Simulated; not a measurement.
Compare A (`C[SiH2]C(F)F`) with its isomer B (`CC(F)[SiH2]F`).

Isolated molecules relaxed with PBE0-D4/def2-TZVP; ΔE leaves out vibrations. CBS: MP2 limit from def2 TZ/QZ plus the TZ coupled-cluster correction, frozen cores. Functionals use def2-TZVPP. B3LYP here is the variant with VWN-RPA as its local correlation; programs differ in this. Each species was taken in one conformer, which may not be the lowest.

(1) Which is lower in electronic energy at CCSD(T)/CBS, and by how much? (Estimate.)

(2) Give E(B) − E(A) in kJ/mol with B3LYP-D4, B3LYP, ωB97M-V, r2SCAN-D4, CCSD/def2-TZVPP, PBE-D4, PBE0-D4. (An estimate is asked.)

Largest T1 diagnostic: 0.012.

Answers

(1) The calculation gave: B, by 163.4 kJ/mol.

(2) The program gave: B3LYP-D4 -154.6, B3LYP -153.7, ωB97M-V -153.8, r2SCAN-D4 -151.4, CCSD/def2-TZVPP -160.9, PBE-D4 -141.6, PBE0-D4 -148.2. None reverses the order clearly.

From PBE to PBE0 (25 % exact exchange), in def2-TZVPP and without D4, E(B) − E(A) moves by −6.7 kJ/mol.

Wall-clock times of runs on species here (11 atoms): PBE-D4/def2-TZVPP single point (2 runs), 2 s each; CCSD(T)/def2-TZVPP single point (2 runs), 82 s to 2.2 min each. They ran on 4 threads of Arm Neoverse V2 or Intel Xeon at 2.6 GHz. The hosts were shared, so the times are rough. The program was a development build.
